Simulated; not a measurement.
TiCp(NH2)3 (C5H11N3Ti). Total charge 0; triplet. Geometry B3LYP-D4/def2-SVP, that of the neutral singlet; atoms count from 1.

```xyz
20

Ti   -0.4591    0.3498   -0.1833
C     0.4023   -1.8354    0.3672
C     0.5552   -1.0163    1.5212
C     1.4883    0.0008    1.2148
C     1.9108   -0.1836   -0.1314
C     1.2552   -1.3287   -0.6450
H    -0.2672   -2.6902    0.2775
H     0.0244   -1.1406    2.4630
H     1.7954    0.8118    1.8733
H     2.6091    0.4503   -0.6762
H     1.3480   -1.7146   -1.6584
N     0.0279    2.1566   -0.4847
H    -0.6230    2.9016   -0.2468
H     0.9324    2.5530   -0.7255
N    -1.9627    0.5447    0.9552
H    -1.9772    0.6435    1.9679
H    -2.9049    0.3766    0.6120
N    -1.2725   -0.2059   -1.8027
H    -1.5376    0.4723   -2.5139
H    -1.3449   -1.1458   -2.1841
```

At PBE0-D4/def2-TZVP a singlet of charge 0 lies 3.76 eV below the triplet at the same geometry.

(1) Estimate the Mulliken populations from the PBE0/def2-TZVP orbitals of the program.

(2) Where does the spin sit?

(3) And the Mayer bond orders between heavy atoms (over 0.3)?

Answers

(1) 
```csv
atom,charge (e),spin (α − β),d electrons
Ti1,1.17,0.97,2.56
C2,-0.18,-0.01,–
C3,-0.19,0.12,–
C4,-0.13,0.01,–
C5,-0.17,0.07,–
C6,-0.20,0.09,–
H7,0.13,0.00,–
H8,0.13,0.00,–
H9,0.13,0.00,–
H10,0.13,0.00,–
H11,0.12,0.00,–
N12,-0.85,-0.01,–
H13,0.24,0.00,–
H14,0.21,0.00,–
N15,-0.80,0.11,–
H16,0.21,0.01,–
H17,0.22,0.02,–
N18,-0.66,0.66,–
H19,0.27,-0.02,–
H20,0.24,-0.02,–
```
Mulliken values depend strongly on the basis.

(2) Summed by element: Ti 0.97, C 0.29, H -0.02, N 0.76, of 2 unpaired in all. Largest on single atoms: Ti1 0.97, N18 0.66, C3 0.12.

(3) Ti1–N12 0.90 (1.90 Å); Ti1–N15 0.84 (1.90 Å); Ti1–N18 0.42 (1.90 Å); C2–C3 1.29 (1.42 Å); C2–C6 1.28 (1.42 Å); C3–C4 1.29 (1.41 Å); C4–C5 1.37 (1.42 Å); C5–C6 1.26 (1.42 Å).
